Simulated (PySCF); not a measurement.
Geometry (Å), atoms numbered from 1 in this order:
```xyz
24

In    0.5998    1.5053    0.2395
H    -0.1565    2.3911    1.5170
H     1.8924    1.9447   -0.8210
N     1.0066   -0.5690    1.0014
C     0.7814   -0.7021    2.4352
C     2.3346   -1.0546    0.6487
In   -0.6207   -1.5027   -0.2338
H    -1.9138   -1.9299    0.8311
H     0.1308   -2.4000   -1.5061
N    -1.0200    0.5697   -1.0033
C    -2.3511    1.0565   -0.6616
C    -0.7858    0.6983   -2.4361
H     0.8506   -1.7565    2.7652
H     1.5253   -0.1289    3.0213
H    -0.2171   -0.3312    2.7102
H     2.5148   -0.9526   -0.4317
H     2.4644   -2.1223    0.9111
H     3.1298   -0.4926    1.1755
H    -2.5359    0.9645    0.4189
H    -3.1425    0.4884   -1.1872
H    -2.4805    2.1213   -0.9354
H    -1.5216    0.1178   -3.0252
H    -0.8600    1.7508   -2.7707
H     0.2172    0.3333   -2.7029
```

How the numbers were obtained: PBE0/pcSseg-1 (def2-TZVP on In) with gauge-including orbitals, structure optimised with PBE0-D3(BJ)/def2-SVP, in PySCF (rapidly exchanging positions averaged, scalar relativity only through the core potential, a single conformation, no solvent).

Shifts are taken against calculated references (same method and geometry level): 13C (σ = 184.41 ppm) and 1H (σ = 31.27 ppm) vs TMS; 15N (σ = 265.67 ppm) vs NH3.

| atoms | nucleus | count | δ (ppm) |
| --- | --- | --- | --- |
| H2/H3/H8/H9 | 1H | 4 | 4.99 |
| H13/H14/H15/H16/H17/H18/H19/H20/H21/H22/H23/H24 | 1H | 12 | ? |
| N4/N10 | 15N | 2 | ? |
| C5/C6/C11/C12 | 13C | 4 | 49.4 |

Problem. Estimate the values marked ?.

Solution. 
- H13/H14/H15/H16/H17/H18/H19/H20/H21/H22/H23/H24: 2.67 ppm, hydrogen on a carbon bonded to N
- N4/N10: 41.3 ppm, nitrogen bonded to 2 C, 2 In

In is described by an effective core potential, so it has no shielding of its own here; spin–orbit effects on the atoms bonded to it, which can be large, are absent, and the values of these neighbours are rough. Shifts are as computed, not scaled to solution data. Of 1309 compounds with measured shifts, 239 miss one by over three times the rms of a fit or turn the order of signals round; such compounds aren't used in these exercises. Experimental scales use liquid or dissolved standards, which lie at an offset from isolated NH3 (liquid NH3: subtract about 20 ppm).

The PBE0/pcSseg-1 In:def2-TZVP NMR shielding run behind this (24 atoms in its input) took 1.7 min (wall time) on one thread of Arm Neoverse V1, with a peak memory of 1.5 GiB. The host was shared with other jobs.
